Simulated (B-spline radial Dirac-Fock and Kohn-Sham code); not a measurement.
These are calculated numbers from an atomic code on a B-spline grid; the model is Dirac-Fock energy differences between relaxed states, corrected for Breit and QED terms. Electron correlation is not included.

Question: Identify the element and charge state from the binding energies below (tabulated ground configuration; the least bound level is included).

```tsv
level	binding energy (eV)
2p3/2	25916.1
3d3/2	8937.6
3d5/2	8637.9
4s	5509.9
4p1/2	5304.1
4p3/2	4767.0
4d	4438.1
```

Answer: No⁶⁵⁺: Z = 102 with 37 electrons, [Kr] 4d1.

Question: Identify the element and charge state from the binding energies below (tabulated ground configuration; the least bound level is included).

```csv
level,binding energy (eV)
3s,5950.1
3p1/2,5567.0
4p1/2,1401.5
4d3/2,862.4
4f7/2,435.4
5s,366.5
7s,10.65
```

Answer: Pu⁺: Z = 94 with 93 electrons, [Rn] 5f6 7s1.

Question: Identify the element and charge state from the binding energies below (tabulated ground configuration; the least bound level is included).

```
level  binding energy (eV)
   L2               3790.6
   L3               3702.5
   M1               1581.6
```

Answer: Zr²⁹⁺: Z = 40 with 11 electrons, [Ne] 3s1.
